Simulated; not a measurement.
# Nudged elastic band run: BClFH4N

The input (input.yaml):

```yaml
crystal:
  periodic: [false, false, false]
  atoms:
    - { symbol: B, position_ang: [0.006559, -0.163269, 0.160304] }
    - { symbol: F, position_ang: [0.222023, 0.651699, 1.254972] }
    - { symbol: H, position_ang: [0.951881, -0.276008, -0.615792] }
    - { symbol: Cl, position_ang: [-1.614453, 0.161844, -0.700849] }
    - { symbol: "N", position_ang: [-0.234918, -1.669842, 0.810834] }
    - { symbol: H, position_ang: [-0.397957, -2.361664, 0.064975] }
    - { symbol: H, position_ang: [0.571566, -1.97374, 1.378561] }
    - { symbol: H, position_ang: [-1.076499, -1.648521, 1.409896] }
basis:
  gaussian: { orbitals: def2-SVP }
hamiltonian:
  xc: pbe
  dispersion: d4
neb:
  order_check: false
  images: 7
  f_tol: 0.03
  max_iterations: 60
  final_atoms:
    - { symbol: B, position_ang: [-0.02122077, -0.61988575, -0.36392285] }
    - { symbol: F, position_ang: [-0.43740402, 0.31438972, 2.26852988] }
    - { symbol: H, position_ang: [1.03358546, -0.04636896, -0.50351254] }
    - { symbol: Cl, position_ang: [-1.46464894, -0.05699938, -1.20817775] }
    - { symbol: "N", position_ang: [-0.1063308, -1.76718737, 0.46264222] }
    - { symbol: H, position_ang: [-0.94040538, -2.35988969, 0.48177602] }
    - { symbol: H, position_ang: [0.73837837, -2.22564299, 0.81041018] }
    - { symbol: H, position_ang: [-0.37375192, -0.51791658, 1.81515584] }
  initial_path:
    images:
      - { positions_ang: [[0.006559, -0.163269, 0.160304], [0.222023, 0.651699, 1.254972], [0.951881, -0.276008, -0.615792], [-1.614453, 0.161844, -0.700849], [-0.234918, -1.669842, 0.810834], [-0.397957, -2.361664, 0.064975], [0.571566, -1.97374, 1.378561], [-1.076499, -1.648521, 1.409896]] }
      - { positions_ang: [[-4.038e-05, -0.12661817, 0.11066362], [0.17483442, 0.49959001, 1.34868441], [0.9617119, -0.21545172, -0.62822316], [-1.62568382, 0.10721837, -0.75456002], [-0.233421, -1.68617451, 0.76165337], [-0.46369897, -2.39259504, 0.04934815], [0.44944973, -1.97269687, 1.43382915], [-0.83494988, -1.49277307, 1.44150548]] }
      - { positions_ang: [[-0.00663977, -0.08996735, 0.06102323], [0.12764584, 0.34748103, 1.44239682], [0.97154281, -0.15489544, -0.64065433], [-1.63691464, 0.05259274, -0.80827105], [-0.23192401, -1.70250702, 0.71247275], [-0.52944093, -2.42352607, 0.0337213], [0.32733346, -1.97165375, 1.48909731], [-0.59340077, -1.33702514, 1.47311496]] }
      - { positions_ang: [[-0.01323915, -0.05331652, 0.01138285], [0.08045726, 0.19537204, 1.53610924], [0.98137371, -0.09433916, -0.65308549], [-1.64814547, -0.00203289, -0.86198207], [-0.23042701, -1.71883953, 0.66329212], [-0.5951829, -2.45445711, 0.01809445], [0.2052172, -1.97061062, 1.54436546], [-0.35185165, -1.18127721, 1.50472444]] }
      - { positions_ang: [[-0.01983853, -0.0166657, -0.03825754], [0.03326869, 0.04326305, 1.62982165], [0.99120462, -0.03378288, -0.66551665], [-1.65937629, -0.05665852, -0.91569309], [-0.22893001, -1.73517204, 0.6141115], [-0.66092487, -2.48538815, 0.00246761], [0.08310093, -1.96956749, 1.59963361], [-0.11030253, -1.02552928, 1.53633392]] }
      - { positions_ang: [[-0.02018409, -0.16747071, -0.11967386], [-0.08439949, 0.11104472, 1.78949871], [1.00179983, -0.0369294, -0.62501563], [-1.61069445, -0.05674374, -0.98881426], [-0.19828021, -1.74317587, 0.57624418], [-0.730795, -2.45401353, 0.12229471], [0.24692029, -2.03358637, 1.40232775], [-0.17616488, -0.8986261, 1.6060394]] }
      - { positions_ang: [[-0.02052965, -0.31827572, -0.20109019], [-0.20206767, 0.17882638, 1.94917576], [1.01239504, -0.04007592, -0.5845146], [-1.56201261, -0.05682895, -1.06193542], [-0.16763041, -1.75117971, 0.53837686], [-0.80066512, -2.42263892, 0.24212181], [0.41073965, -2.09760524, 1.20502189], [-0.24202722, -0.77172293, 1.67574488]] }
      - { positions_ang: [[-0.02087521, -0.46908074, -0.28250652], [-0.31973584, 0.24660805, 2.10885282], [1.02299025, -0.04322244, -0.54401357], [-1.51333078, -0.05691417, -1.13505658], [-0.13698061, -1.75918354, 0.50050954], [-0.87053525, -2.3912643, 0.36194892], [0.57455901, -2.16162411, 1.00771604], [-0.30788957, -0.64481975, 1.74545036]] }
      - { positions_ang: [[-0.02122077, -0.61988575, -0.36392285], [-0.43740402, 0.31438972, 2.26852988], [1.03358546, -0.04636896, -0.50351254], [-1.46464894, -0.05699938, -1.20817775], [-0.1063308, -1.76718737, 0.46264222], [-0.94040538, -2.35988969, 0.48177602], [0.73837837, -2.22564299, 0.81041018], [-0.37375192, -0.51791658, 1.81515584]] }
```

Command:

```bash
$ dft run input.yaml --threads 1 --pin off --max-ram 2048MiB --backend cpu --events-out ev --progress --plain --runs-dir out
```

Output, in part (warnings, iteration lines, the closing report on the highest movable image, with atoms numbered from 0):

```
NEB end point (image 0): max|allowed force component| = 1.576e-2 eV/Å (the criterion of neb.relax_end_points is 1.000e-2)
NEB end point (image 8): max|allowed force component| = 1.258e-2 eV/Å (the criterion of neb.relax_end_points is 1.000e-2)
NEB iter   1: max|band force component| = 6.501e0 eV/Å  barrier→ = 5.5868 eV  barrier← = 4.4941 eV  Δτ_max = 0.1968 Å  (238 SCF iters)
NEB iter   2: max|band force component| = 3.247e0 eV/Å  barrier→ = 4.0363 eV  barrier← = 2.9436 eV  Δτ_max = 0.1977 Å  (239 SCF iters)
NEB iter   3: max|band force component| = 2.513e0 eV/Å  barrier→ = 2.6305 eV  barrier← = 1.5378 eV  Δτ_max = 0.1965 Å  (214 SCF iters)
NEB iter   4: max|band force component| = 2.184e0 eV/Å  barrier→ = 1.6717 eV  barrier← = 0.5790 eV  Δτ_max = 0.1948 Å  (201 SCF iters)
NEB iter   5: max|band force component| = 1.714e0 eV/Å  barrier→ = 1.4355 eV  barrier← = 0.3428 eV  Δτ_max = 0.2000 Å  (216 SCF iters)
NEB iter   6: max|band force component| = 2.225e0 eV/Å  barrier→ = 1.4104 eV  barrier← = 0.3177 eV  Δτ_max = 0.1000 Å  (212 SCF iters)
NEB iter   7: max|band force component| = 1.481e0 eV/Å  barrier→ = 1.3690 eV  barrier← = 0.2763 eV  Δτ_max = 0.1941 Å  (197 SCF iters)
NEB iter   8: max|band force component| = 3.902e-1 eV/Å  barrier→ = 1.3425 eV  barrier← = 0.2497 eV  CI = image 6  Δτ_max = 0.1546 Å  (199 SCF iters)
NEB iter   9: max|band force component| = 7.396e-1 eV/Å  barrier→ = 1.3830 eV  barrier← = 0.2903 eV  CI = image 6  Δτ_max = 0.0517 Å  (205 SCF iters)
NEB iter  10: max|band force component| = 1.482e-1 eV/Å  barrier→ = 1.3737 eV  barrier← = 0.2810 eV  CI = image 6  Δτ_max = 0.0206 Å  (198 SCF iters)
NEB iter  11: max|band force component| = 7.455e-2 eV/Å  barrier→ = 1.3712 eV  barrier← = 0.2785 eV  CI = image 6  Δτ_max = 0.0122 Å  (190 SCF iters)
NEB iter  12: max|band force component| = 4.086e-2 eV/Å  barrier→ = 1.3714 eV  barrier← = 0.2786 eV  CI = image 6  Δτ_max = 0.0072 Å  (192 SCF iters)
NEB iter  13: max|band force component| = 4.094e-2 eV/Å  barrier→ = 1.3711 eV  barrier← = 0.2783 eV  CI = image 6  Δτ_max = 0.0036 Å  (183 SCF iters)
NEB iter  14: max|band force component| = 2.299e-2 eV/Å  barrier→ = 1.3710 eV  barrier← = 0.2782 eV  CI = image 6  Δτ_max = 0.0000 Å  (348 SCF iters)
Total energy: -17454.67648740 eV, -641.4475297073 hartree
Atom 0 at    -0.056025    -0.440696    -0.034085 Å, force    -0.008559     0.002900    -0.004745 eV/Å
Atom 1 at    -0.355775     0.335767     1.613448 Å, force    -0.004599    -0.002205    -0.001507 eV/Å
Atom 2 at     1.039594    -0.015922    -0.322208 Å, force     0.003202    -0.002033     0.001065 eV/Å
Atom 3 at    -1.459200    -0.009870    -1.055957 Å, force     0.000819     0.001392    -0.000410 eV/Å
Atom 4 at    -0.149429    -1.759413     0.681295 Å, force     0.019560    -0.006407     0.008111 eV/Å
Atom 5 at    -0.950262    -2.353762     0.443087 Å, force    -0.007350     0.006643     0.000576 eV/Å
Atom 6 at     0.711556    -2.310425     0.748804 Å, force    -0.001461    -0.001529    -0.004330 eV/Å
Atom 7 at    -0.352257    -0.725180     1.688516 Å, force    -0.001612     0.001237     0.001240 eV/Å
Dipole moment:     0.154103    -0.707912     0.204197 e Å
```

The run converged. A vibrational analysis at the climbing image gives one clearly imaginary mode, 471i cm⁻¹: a first-order saddle point. The orbitals stay closed-shell, which can raise the energy where a bond breaks towards radicals; this wasn't checked here.

Final band (atoms are numbered from 1 in the order of the input):

```csv
image,path coordinate (Å),energy (eV),B1–F2 (Å),N5–H8 (Å),F2–H8 (Å)
0,0.00,0.00,1.38,1.03,2.65
1,0.41,0.01,1.38,1.03,2.53
2,0.83,0.03,1.38,1.03,2.42
3,1.24,0.04,1.38,1.03,2.35
4,1.66,0.16,1.41,1.04,1.94
5,2.07,0.79,1.55,1.13,1.43
6,2.48,1.37,1.85,1.46,1.06
7,2.94,1.17,2.37,1.75,0.96
8,3.40,1.09,2.82,1.86,0.95
```

Time of the run: 3.5 min on 1 thread of Arm Neoverse V1, with other jobs on the host, peak memory 0.11 GiB.
